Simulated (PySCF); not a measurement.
Ga(OH)2(SeH) (GaH3O2Se), SMILES [OH][Ga]([SeH])[OH]. Atoms are numbered in the order given.

```xyz
7

Ga    -0.0040     0.7617     0.0000
O     -1.4362     1.8562     0.0000
H     -2.2826     1.3730     0.0000
O      1.6027     1.5684     0.0000
H      1.4937     2.5385     0.0000
Se    -0.0544    -1.5691     0.0000
H      1.4316    -1.5705     0.0000
```
Charge 0, spin multiplicity 1.

Geometry: PBE-D3(BJ)/def2-SVP. The structure was generated by enumeration; whether it is a known compound was not checked. Other conformers were not sampled.

Calculation: PBE/def2-TZVP (PySCF).

ESP charges are fitted to the potential on shells at 1.4 to 2.0 van der Waals radii. Atomic charges (e):

| atom | IAO | Mulliken | Löwdin | meta-Löwdin | ESP fit |
|---|---|---|---|---|---|
| Ga1 | 0.85 | 0.50 | -0.17 | 0.77 | 0.63 |
| O2 | -0.72 | -0.49 | -0.19 | … | -0.66 |
| H3 | 0.36 | 0.31 | 0.17 | 0.34 | 0.40 |
| O4 | -0.72 | -0.49 | -0.19 | … | -0.70 |
| H5 | 0.36 | 0.31 | 0.18 | 0.34 | 0.44 |
| Se6 | -0.21 | -0.28 | 0.11 | … | -0.28 |
| H7 | 0.09 | 0.15 | 0.08 | … | 0.17 |

### Question
Fill in the missing entries. (An estimate is asked for; the answer gives what the named calculation found.)

### Answer

- O2, meta-Löwdin: -0.68
- O4, meta-Löwdin: -0.68
- Se6, meta-Löwdin: -0.20
- H7, meta-Löwdin: 0.10
